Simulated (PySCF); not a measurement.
Compound: C₇H₁₁OP.
Numbering: `[CH3:1][O:2][c:3]1[cH:4][c:5]([CH3:6])[pH:7][c:8]1[CH3:9]` (hydrogens: H10, H11, H12 on C1; H13 on C4; H14, H15, H16 on C6; H17 on P7; H18, H19, H20 on C9)

The same species was optimised twice, with GFN2-xTB and with PBE0-D3(BJ)/def2-SVP (PySCF), and the same property calculations (PySCF, gas phase) were run on both structures.

```tsv
coordinate	GFN2-xTB	PBE0-D3(BJ)/def2-SVP	change
O2–C3 (Å)	1.364	1.351	-0.013
C3–C4 (Å)	1.447	1.460	+0.013
C4–C5 (Å)	1.346	1.356	+0.010
C3–C8 (Å)	1.359	1.365	+0.006
C1–O2 (Å)	1.406	1.399	-0.007
P7–C8 (Å)	1.813	1.808	-0.005
C8–C9 (Å)	1.495	1.491	-0.004
C5–C6 (Å)	1.492	1.491	-0.001
C5–P7 (Å)	1.822	1.822	0.000
C5–P7–C8 (°)	89.6	91.7	+2.1
P7–C8–C9 (°)	123.7	125.5	+1.8
C3–C8–P7 (°)	110.4	108.7	-1.7
C4–C5–P7 (°)	110.6	109.0	-1.6
C6–C5–P7 (°)	122.8	124.2	+1.4
O2–C3–C4 (°)	125.1	124.0	-1.1
C1–O2–C3 (°)	118.1	119.2	+1.1
C4–C3–C8 (°)	114.2	115.2	+1.0
C1–O2–C3–C4 (°)	1	3	+2
```

Rotational constants: A = 1894, B = 1167, C = 736.2 MHz (GFN2-xTB) against A = 1875, B = 1169, C = 734.1 MHz (PBE0-D3(BJ)/def2-SVP).

On the GFN2-xTB structure: HOMO (eV) -5.66 [PBE0/pcSseg-1]; LUMO (eV) -0.77 [PBE0/pcSseg-1]; dipole (D) 2.16 [PBE0/pcSseg-1]; GIAO shielding of C1 (ppm) 128.7 [PBE0/pcSseg-1]; GIAO shielding of O2 (ppm) 237.7 [PBE0/pcSseg-1]; GIAO shielding of C3 (ppm) 21.5 [PBE0/pcSseg-1]; GIAO shielding of C4 (ppm) 55.0 [PBE0/pcSseg-1]; GIAO shielding of C5 (ppm) 32.2 [PBE0/pcSseg-1]; GIAO shielding of C6 (ppm) 165.5 [PBE0/pcSseg-1]; GIAO shielding of P7 (ppm) 388.4 [PBE0/pcSseg-1]; GIAO shielding of C8 (ppm) 67.9 [PBE0/pcSseg-1].

Problem. What do these properties become on the PBE0-D3(BJ)/def2-SVP structure?

Solution. 
```csv
property,level,on GFN2-xTB,on PBE0-D3(BJ)/def2-SVP,change
HOMO (eV),PBE0/pcSseg-1,-5.66,-5.68,-0.02
LUMO (eV),PBE0/pcSseg-1,-0.77,-0.84,-0.07
dipole (D),PBE0/pcSseg-1,2.16,2.15,-0.01
"energy, GFN2-xTB geometry as zero (kcal/mol)",PBE0/pcSseg-1,0.0,-1.3,-1.3
GIAO shielding of C1 (ppm),PBE0/pcSseg-1,128.7,128.1,-0.6
GIAO shielding of O2 (ppm),PBE0/pcSseg-1,237.7,237.3,-0.4
GIAO shielding of C3 (ppm),PBE0/pcSseg-1,21.5,22.3,+0.8
GIAO shielding of C4 (ppm),PBE0/pcSseg-1,55.0,53.1,-1.9
GIAO shielding of C5 (ppm),PBE0/pcSseg-1,32.2,30.7,-1.5
GIAO shielding of C6 (ppm),PBE0/pcSseg-1,165.5,163.7,-1.8
GIAO shielding of P7 (ppm),PBE0/pcSseg-1,388.4,370.4,-18.0
GIAO shielding of C8 (ppm),PBE0/pcSseg-1,67.9,70.9,+3.0
```

The heavy atoms differ by 0.023 Å rms after alignment. Among the bonds compared O2–C3 and C3–C4 change most and about equally (-0.013 to +0.013 Å). Changes are differences of the printed values. Neither structure is proved a minimum here.

Conformer computed: `[CH3:1][O:2][c:3]1[cH:4][c:5]([CH3:6])[pH:7][c:8]1[CH3:9]`: C1–O2–C3–C4 3°.

Wall-clock times with 20 atoms in the input: PBE0/pcSseg-1 NMR shielding (2 runs), 52 s to 2 min each; PBE0-D3(BJ)/def2-SVP geometry optimisation, 4 min. They ran on one thread of Arm Neoverse V1 (where recorded). Each time covers all that its run computed. Some hosts were shared with other jobs, which can slow a run.
